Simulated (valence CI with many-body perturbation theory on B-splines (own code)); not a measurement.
Sensitivity of CI+MBPT for Lr90+

Computed by valence CI with perturbative core correlation (CI+MBPT): three valence electrons over a frozen Dirac-Fock core [Ne], a basis of 6 s, 6 p, 5 d, 3 f, 1 g functions for each j, with the one-electron correlation potential Σ1 (screened to all orders), the two-electron term Σ2, the three-electron term Σ3, Breit, model QED; selected single and double excitations, second order for the rest, scaled by the run's own slope (own B-spline code, finite nucleus).

No measured spectrum was set against this ion. As an estimate, large intervals hold to a few tenths of a per cent, small ones and those within an open d or f shell to about a per cent.

The reference run has the lowest level (3s^2 3p1/2) J=1/2 and an ionisation energy of 15576.2 eV. Its largest variational space holds 2878 state functions.

Levels are named by their leading jj configuration (3d3/2^4 stands for four electrons in 3d with j = 3/2), which in mixed levels can hold well under half, so a name can repeat and another be missing. Letters in brackets count levels of one name in rising energy.

Changed runs:
A. scale of Σ2 1 → 1.2
B. natural orbitals for correlation on → off
C. cutoff of virtual states (hartree) 21218 → 480000
D. correlating orbitals by l 3 3 3 2 1 → 0 0 0 0 0 (bad on purpose)

Excitation energies of the reference run in cm⁻¹, and shifts in cm⁻¹:

```
                     Level  Reference       A      B       C      D
        (3s 3p1/2^2) J=1/2    2380480    -249   -255     -19    -10
        (3s^2 3p3/2) J=3/2   15326300    +388  -1726    +161  -2042
(3s 3p1/2 3p3/2) J=3/2 [a]   17294200    +758  -2901    +142  -3560
    (3s 3p1/2 3p3/2) J=5/2   17529700    +388  -2575    +142  -2845
(3s 3p1/2 3p3/2) J=3/2 [b]   17703200    +177  -2270    +164  -2417
    (3s 3p1/2 3p3/2) J=1/2   17904700    -501  -1978    +141  -1878
        (3s^2 3d3/2) J=3/2   18302700   -1075  -1051    +182    -99
(3s 3p1/2 3d3/2) J=3/2 [a]   19856900    +432  -3127    +179  -3387
    (3s 3p1/2 3d3/2) J=5/2   20111400     +12  -2743    +185  -2490
     (3p1/2^2 3p3/2) J=3/2   20134500    -316  -2495    +144  -2365
    (3s 3p1/2 3d3/2) J=1/2   20477000    -851  -1874    +185  -1007
(3s 3p1/2 3d3/2) J=3/2 [b]   20660800   -1218  -1635    +166   -813
    Ionisation energy (eV)    15576.2  +0.034   -0.6  +0.026   -0.8
```

Time and hardware: 4 timed runs behind this took 4 to 9.1 s of wall time each, on one thread of Arm Neoverse V1. The hosts were shared with other jobs.
